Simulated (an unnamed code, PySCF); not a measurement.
Species: sum formula H$_{3}$OF, charge 0, multiplicity 1. SMILES: F.O
Geometry from a B3LYP-D3(BJ)/def2-TZVP (unnamed code) optimisation:
```xyz
5

F      0.4907     0.3324    -1.2712
H      0.0969     0.1289    -0.4371
O     -0.5016    -0.2696     1.0929
H     -0.3958    -1.1993     1.3235
H     -0.1045     0.2356     1.8112
```

Property: atomisation energy (electronic, to ground-state atoms); the coupled-cluster value holds the core correlation from cc-pwCVTZ, in eV. Correlated levels leave the core frozen unless marked. Open shells are spin-unrestricted. Spin-orbit coupling is left out. Non-relativistic. Basis-set limits of correlation are two-point, X^-3; Hartree-Fock from the larger set.

Level to compare with: CCSD(T)/CBS(def2-TZVPPD,def2-QZVPPD) plus the core term (unnamed code), 16.67 eV. It is a level with limits of its own, and the differences hold the functionals' basis error too.

### Question
Rank these functionals by how close they come to CCSD(T)/CBS(def2-TZVPPD,def2-QZVPPD), closest first: M06-L/def2-TZVPD (PySCF); TPSS/def2-TZVPD (PySCF); SVWN5/def2-TZVPD (unnamed code).

### Answer
TPSS/def2-TZVPD (meta-GGA, 16.25 eV, difference -0.42), M06-L/def2-TZVPD (meta-GGA, 15.77 eV, difference -0.90), SVWN5/def2-TZVPD (LDA, 19.08 eV, difference 2.41)
